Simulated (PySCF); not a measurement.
**Löwdin shares of the frontier orbitals**

Compound: C2H6FPSi2.
Cartesian coordinates in Å at the GFN2-xTB level; atoms count from 1:
```xyz
12
C2H6FPSi2 angstrom
F      2.651   -1.191    1.861
Si     2.826   -0.120    0.670
C      1.141    0.199   -0.019
C      0.040    0.416   -0.478
Si    -1.693    0.660   -1.087
P     -3.155   -0.583    0.081
H      3.367    1.071    1.304
H      3.676   -0.777   -0.312
H     -1.753    0.237   -2.490
H     -2.048    2.071   -0.909
H     -2.648   -0.242    1.322
H     -2.403   -1.743    0.030
```

Computed with TDDFT B3LYP/def2-SVPD, vertical, gas phase, core orbitals frozen in the response (PySCF).

Frontier orbitals with the atoms that hold most of them (Löwdin shares over 4%, at most four atoms; ? is withheld):

```
orbital  ε (eV)                             atoms
 HOMO-3   -9.49    P6 33%, Si5 25%, C4 9%, H11 7%
 HOMO-2   -8.57   C4 31%, C3 30%, P6 17%, Si5 10%
 HOMO-1   -8.19                                 ?
   HOMO   -7.38                                 ?
   LUMO   -1.46   C3 24%, C4 23%, Si2 19%, Si5 9%
 LUMO+1   -0.87  C3 29%, C4 28%, Si5 14%, Si2 13%
 LUMO+2   -0.06     Si5 31%, P6 23%, C4 9%, H9 7%
```

Question: Give the leading atoms of the HOMO-1.

Answer: C4 (bonded to C and Si) 38%; C3 (bonded to C and Si) 38%; Si2 (bonded to C, F and 2 H) 6%; Si5 (bonded to C, P and 2 H) 6%. By element: carbon 76%, silicon 13%.

Question: Give the leading atoms of the HOMO.

Answer: P6 (bonded to Si and 2 H) 57%; C4 (bonded to C and Si) 10%; C3 (bonded to C and Si) 10%; Si5 (bonded to C, P and 2 H) 9%. By element: phosphorus 57%, carbon 20%, silicon 9% or more.

Question: How does S1 compare with the orbital gap of 5.92 eV?

Answer: S1 is at 5.28 eV (f = 0.182), 0.64 eV below the gap, made of HOMO→LUMO (84%), HOMO-1→LUMO+1 (11%). Without the coupling terms of the response equations the lowest excitation would equal the gap.

Question: Give energy, strength and leading configuration of S1, S2, S3 and S5, and follow the Löwdin shares of the leading atoms from the occupied to the empty orbital.

Answer: 
- S1 (5.28 eV, f 0.182), HOMO→LUMO (84%): P6 57% → at most 9%, C4 10% → 23%, C3 10% → 24%
- S2 (5.32 eV, f 0.0006), HOMO-1→LUMO (88%): C4 38% → 23%, C3 38% → 24%
- S3 (5.49 eV, f 0.0018), HOMO→LUMO+1 (81%): P6 57% → at most 13%, C4 10% → 28%, C3 10% → 29%
- S5 (6.42 eV, f 0.0002), HOMO-2→LUMO+1 (82%): C4 31% → 28%, C3 30% → 29%

Löwdin shares depend on the basis, the more so with diffuse functions.

Hardware: Arm Neoverse V2, one thread, shared host. Cost: 19 s wall, 0.68 GiB resident at most.

One conformer stands for the species.
